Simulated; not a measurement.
Lr, configuration [Rn] 5f14 7s2 7p1. All-electron calculation, scalar-relativistic Kohn-Sham, exchange-only B88, spin-polarised, spherical densities, finite nucleus; open shells are filled with parallel spins first (spin-orbit coupling, left out, can overturn this in heavy ions); Fermi nuclear charge, rms radius 5.95 fm (estimated from 0.836 A^(1/3) + 0.57 fm). Program: a radial shooting solver on a logarithmic mesh with Libxc functionals.

Local quantities along the radius. ELF = 1/(1 + alpha^2) is the electron localisation function; alpha = (tau - tau_W)/tau_unif compares the Pauli kinetic energy density with that of the uniform gas (summed over spins). tau is taken from the large components.

```
   r/bohr * ELF (the largest magnitude, 1, reaches the edge; | marks zero)
0.0009565 |                                                      *
 0.001328 |                                                      *
 0.001858 |                                                      *
   0.0026 |                                                      *
 0.003638 |                                                      *
 0.005051 |                                                     *
 0.007068 |                                                  *
  0.00989 |                                     *
  0.01384 |                    *
  0.01937 |                     *
  0.02688 |                                   *
  0.03762 |                                        *
  0.05264 |                        *
  0.07367 |                      *
   0.1023 |                                     *
   0.1431 |                        *
   0.2002 |                        *
   0.2802 |                                      *
   0.3921 |                 *
   0.5443 |                             *
   0.7617 |                               *
    1.066 |                         *
    1.492 |                          *
     2.07 |             *
    2.897 |          *
    4.054 |                                *
    5.673 |                         *
    7.939 |           *
    11.02 | *
    15.42 *
```

On this mesh the ELF has minima near r = 0.016, 0.062, 0.17, 0.46, 1.1, 2.4 bohr, which separate the shells, and maxima near 0.032 (0.74), 0.10 (0.69), 0.28 (0.71), 0.64 (0.64), 1.3 (0.50), 4.1 (0.60).

Timing: the run behind this took 0.52 s (wall time) on one thread (processor not recorded).
